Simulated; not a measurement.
Species: Ru. Configuration: [Kr] 4d7 6s1 (not the ground configuration). All-electron calculation, Dirac Kohn-Sham, BLYP, spin-unpolarised, spherical densities, finite nucleus; open shells are shared between the two j in proportion to 2j + 1; Fermi nuclear charge, rms radius 4.4809 fm. Program: a radial shooting solver on a logarithmic mesh with Libxc functionals.

Normalised radial functions P(r) = r R(r) (large component), r in bohr:

| r | 3d5/2 | 4d5/2 |
|---|---|---|
| 0.001843 | 0.0000 | 0.0000 |
| 0.002163 | 0.0000 | 0.0000 |
| 0.002538 | 0.0000 | 0.0000 |
| 0.002979 | 0.0001 | 0.0000 |
| 0.003524 | 0.0001 | 0.0000 |
| 0.004135 | 0.0001 | 0.0000 |
| 0.004853 | 0.0002 | 0.0001 |
| 0.005695 | 0.0004 | 0.0001 |
| 0.006683 | 0.0006 | 0.0002 |
| 0.007842 | 0.0009 | 0.0003 |
| 0.009203 | 0.0015 | 0.0004 |
| 0.0108 | 0.0023 | 0.0007 |
| 0.01267 | 0.0036 | 0.0011 |
| 0.01487 | 0.0056 | 0.0017 |
| 0.01745 | 0.0088 | 0.0026 |
| 0.02048 | 0.0136 | 0.0040 |
| 0.02423 | 0.0212 | 0.0063 |
| 0.02843 | 0.0323 | 0.0096 |
| 0.03337 | 0.0487 | 0.0145 |
| 0.03916 | 0.0725 | 0.0215 |
| 0.04595 | 0.1067 | 0.0317 |
| 0.05392 | 0.1549 | 0.0459 |
| 0.06328 | 0.2211 | 0.0654 |
| 0.07426 | 0.3097 | 0.0913 |
| 0.08714 | 0.4246 | 0.1247 |
| 0.1023 | 0.5681 | 0.1659 |
| 0.12 | 0.7395 | 0.2142 |
| 0.1408 | 0.9332 | 0.2669 |
| 0.1653 | 1.1373 | 0.3193 |
| 0.1955 | 1.3426 | 0.3656 |
| 0.2294 | 1.5042 | 0.3912 |
| 0.2692 | 1.6063 | 0.3872 |
| 0.3159 | 1.6262 | 0.3434 |
| 0.3708 | 1.5523 | 0.2531 |
| 0.4351 | 1.3889 | 0.1161 |
| 0.5106 | 1.1568 | -0.0596 |
| 0.5992 | 0.8896 | -0.2576 |
| 0.7031 | 0.6256 | -0.4550 |
| 0.8251 | 0.3982 | -0.6267 |
| 0.9683 | 0.2263 | -0.7497 |
| 1.136 | 0.1129 | -0.8098 |
| 1.333 | 0.0487 | -0.8065 |
| 1.577 | 0.0168 | -0.7467 |
| 1.851 | 0.0050 | -0.6531 |
| 2.172 | 0.0012 | -0.5404 |
| 2.549 | 0.0002 | -0.4230 |
| 2.992 | 0.0000 | -0.3118 |
| 3.511 | 0.0000 | -0.2147 |
| 4.12 | 0.0000 | -0.1363 |
| 4.835 | 0.0000 | -0.0775 |
| 5.673 | 0.0000 | -0.0389 |
| 6.658 | 0.0000 | -0.0188 |
| 7.813 | 0.0000 | -0.0081 |
| 9.169 | 0.0000 | -0.0029 |
| 10.85 | 0.0000 | -0.0008 |
| 12.73 | 0.0000 | -0.0002 |
| 14.94 | 0.0000 | 0.0000 |
| 17.53 | 0.0000 | 0.0000 |
| 20.57 | 0.0000 | 0.0000 |
| 24.14 | 0.0000 | 0.0000 |
| 28.33 | 0.0000 | 0.0000 |

3d5/2: eigenvalue -275.09 eV, 0 radial nodes, <r> = 0.386 bohr, 90 % of the charge inside 0.614 bohr. 4d5/2: eigenvalue -8.946 eV, 1 radial node at r = 0.485 bohr, <r> = 1.66 bohr, 90 % of the charge inside 2.71 bohr.

Time and hardware: the run behind this took 0.31 s (wall time) on one thread (processor not recorded).
